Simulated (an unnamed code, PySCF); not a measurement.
C5H9N, SMILES C#CCCNC. Atoms are numbered in the order given.

```xyz
15

C      3.1128     0.4386     0.7166
C      1.9325     0.1956     0.8399
C      0.5060    -0.0934     0.9587
C     -0.2559     0.0549    -0.3661
N     -1.6538    -0.2821    -0.1879
C     -2.4306    -0.2502    -1.4116
H      4.1598     0.6515     0.6142
H      0.0616     0.5813     1.7137
H      0.3540    -1.1186     1.3365
H     -0.0898     1.0795    -0.7701
H      0.1792    -0.6372    -1.1074
H     -2.0716     0.3385     0.5049
H     -2.3904     0.7187    -1.9588
H     -2.0678    -1.0277    -2.1050
H     -3.4866    -0.4722    -1.1930
```
Charge 0, spin multiplicity 1.

Coordinates come from a B3LYP-D3(BJ)/def2-SVP optimisation. The values are those of a single conformer.

Two levels are set side by side: PBE-D3(BJ)/def2-SVP (unnamed code) and B3LYP-D3(BJ)/def2-SVP (unnamed code). Each level has its own optimised geometry; the coordinates shown are those of the second. Frequencies come from the Hessian of PySCF at each geometry. Differences are taken from unrounded values.

```csv
quantity,B3LYP-D3(BJ),PBE-D3(BJ),PBE-D3(BJ) minus B3LYP-D3(BJ)
mean bond length (Å),1.210,1.217,0.007
bond C1–C2 (Å),1.211,1.223,0.011
bond C2–C3 (Å),1.460,1.459,-0.002
bond C3–C4 (Å),1.536,1.539,0.004
bond C4–N5 (Å),1.449,1.451,0.002
bond N5–C6 (Å),1.450,1.452,0.002
bond C1–H7 (Å),1.073,1.081,0.007
bond C3–H8 (Å),1.106,1.114,0.009
bond C3–H9 (Å),1.103,1.112,0.009
bond C4–H10 (Å),1.114,1.123,0.010
bond C4–H11 (Å),1.104,1.112,0.008
bond N5–H12 (Å),1.020,1.028,0.008
bond C6–H13 (Å),1.113,1.122,0.009
bond C6–H14 (Å),1.103,1.111,0.008
bond C6–H15 (Å),1.101,1.109,0.008
highest harmonic wavenumber (cm⁻¹),3511,3427,-84
mean harmonic wavenumber (cm⁻¹),1465,1424,-41
zero-point energy (kcal/mol),81.69,79.42,-2.27
```

GGA bonds tend to be longer and softer than those of functionals with exact exchange. Differences between two approximate levels are no errors against the true value.
